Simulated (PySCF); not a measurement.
C$_{4}$H$_{11}$AlO$_{2}$, singlet, geometry from GFN2-xTB (such geometries of metal compounds can be far from the true shape).

PySCF was given this input:
```python
from pyscf import gto, scf, mcscf, mrpt
import numpy

mol = gto.Mole()
mol.atom = '''
    Al    0.133824   -0.102721    0.092238
    C    -1.630630   -0.775533    0.793237
    C    -2.851065   -0.086054    0.190151
    H    -1.639296   -0.661584    1.880512
    H    -1.687146   -1.852768    0.615415
    H    -2.878271   -0.221438   -0.888529
    H    -2.829411    0.982817    0.389305
    H    -3.772162   -0.493758    0.609576
    O     0.110561    1.100941   -1.039494
    C     0.075982    2.116838   -1.995196
    H    -0.399831    3.007733   -1.576447
    H     1.089098    2.375424   -2.314342
    H    -0.495824    1.789594   -2.867802
    O     1.479852   -0.826148    0.721461
    C     2.628845   -1.425793    1.238446
    H     3.515966   -1.075648    0.704554
    H     2.734370   -1.178039    2.297966
    H     2.560694   -2.512058    1.135141
'''
mol.basis = 'sto-3g'
mol.charge = 0
mol.spin = 0
mol.verbose = 4
mol.build()

mf = scf.RHF(mol)
mf.kernel()
mc = mcscf.CASCI(mf, 4, 4)
mc.fix_spin_(ss=0.0)
mc.kernel()
occ = numpy.linalg.eigvalsh(mc.fcisolver.make_rdm1(mc.ci, mc.ncas, mc.nelecas))[::-1]
ss = mc.fcisolver.spin_square(mc.ci, mc.ncas, mc.nelecas)[0]
print('natural occupations', occ.round(4), ' <S^2>', round(ss, 4))
e2 = mrpt.NEVPT(mc).kernel()
print('E(NEVPT2) = %.10f' % (mc.e_tot + e2))
```

Problem. Predict the number of basis functions from CASCI(4,4)+NEVPT2/STO-3G in PySCF.

Solution. 50

Problem. Give the SCF-reference HOMO energy at the level CASCI(4,4)+NEVPT2/STO-3G.

Solution. -7.39 eV

Problem. Give the SCF-reference HOMO-LUMO gap at the level CASCI(4,4)+NEVPT2/STO-3G.

Solution. 17.45 eV

Problem. What is the computed NEVPT2 correction (CASCI(4,4)+NEVPT2/STO-3G)?

Solution. -0.3021 Eh

Problem. What SCF-reference dipole moment does CASCI(4,4)+NEVPT2/STO-3G give?

Solution. 0.83 D

Problem. Estimate the SCF-reference Mulliken (on the basis functions themselves) charges in atom order that CASCI(4,4)+NEVPT2/STO-3G returns for this input.

Solution. Al1 1.23, C2 -0.32, C3 -0.18, H4 0.02, H5 0.02, H6 0.04, H7 0.04, H8 0.05, O9 -0.56, C10 -0.03, H11 0.05, H12 0.04, H13 0.05, O14 -0.56, C15 -0.03, H16 0.04, H17 0.05, H18 0.05
